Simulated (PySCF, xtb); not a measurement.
C₂H₅ClO₂Si, SMILES C=C(Cl)[SiH](O)O. The values are those of a single conformer.

Harmonic wavenumbers (cm⁻¹) from GFN2-xTB (xtb) at its own minimum, in rising order: 34, 109, 166, 185, 257, 279, 324, 327, 411, 547, 687, 691, 707, 776, 797, 817, 892, 901, 950, 1080, 1376, 1665, 2286, 3090, 3138, 3667, 3688.

What does PBE-D3(BJ)/def2-SVP run with PySCF give at its own minimum? (The exact figures need the calculation; the answer reports its results.)

52, 103, 147, 151, 186, 261, 323, 336, 443, 550, 698, 737, 754, 768, 789, 829, 889, 898, 946, 1068, 1328, 1621, 2160, 3072, 3179, 3772, 3774. Paired by order, the mean absolute difference is 31 cm⁻¹ and the zero-point energies are 42.7 and 42.7 kcal/mol.
